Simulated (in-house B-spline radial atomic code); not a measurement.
Ionisation energies along the 53-electron series, configuration 1s2 2s2 2p6 3s2 3p6 3d10 4s2 4p6 4d10 4f5/2(6) 4f7/2(1), as differences of self-consistent energies. Dirac energy differences include first-order Breit, QED and recoil terms. NIST's values go from ground level to ground level; the uncertainty of those that are theory runs from under 0.1 % in few-electron ions to several per cent in heavy many-electron ones. Computed with a B-spline radial code for spherical atoms: Dirac-Hartree-Fock, jj configuration that fills j = l - 1/2 first, finite nuclei.

For ions that NIST doesn't list, the configuration is carried over from the isoelectronic series.

A number in brackets counts the electrons of a j subshell.

```csv
ion,configuration after,ionisation energy (eV),IE/(q+1)² (eV),-ε less Coulomb ΔSCF (eV),Breit and QED recoil part (eV)
Db52+,[Kr] 4d10 4f5/2(6),2940.2,1.0467,3.0814,-0.19869
Sg53+,[Kr] 4d10 4f5/2(6),3043.2,1.0436,3.0829,-0.23562
Bh54+,[Kr] 4d10 4f5/2(6),3148.0,1.0406,3.0841,-0.27443
Hs55+,[Kr] 4d10 4f5/2(6),3254.4,1.0377,3.0851,-0.31514
Mt56+,[Kr] 4d10 4f5/2(6),3362.4,1.0349,3.0859,-0.35786
Ds57+,[Kr] 4d10 4f5/2(6),3472.2,1.0322,3.0864,-0.40261
Rg58+,[Kr] 4d10 4f5/2(6),3583.6,1.0295,3.0867,-0.44944
Cn59+,[Kr] 4d10 4f5/2(6),3696.7,1.0269,3.0868,-0.49849
Fl61+,[Kr] 4d10 4f5/2(6),3927.8,1.0218,3.0862,-0.60354
Mc62+,[Kr] 4d10 4f5/2(6),4045.9,1.0194,3.0856,-0.6597
Lv63+,[Kr] 4d10 4f5/2(6),4165.7,1.017,3.0848,-0.71844
Ts64+,[Kr] 4d10 4f5/2(6),4287.1,1.0147,3.0837,-0.7798
Og65+,[Kr] 4d10 4f5/2(6),4410.1,1.0124,3.0824,-0.84392
```

Timing: 26 timed runs behind this took 0.41 to 3.2 s of wall time each (median 0.69 s), on one thread (processor not recorded).
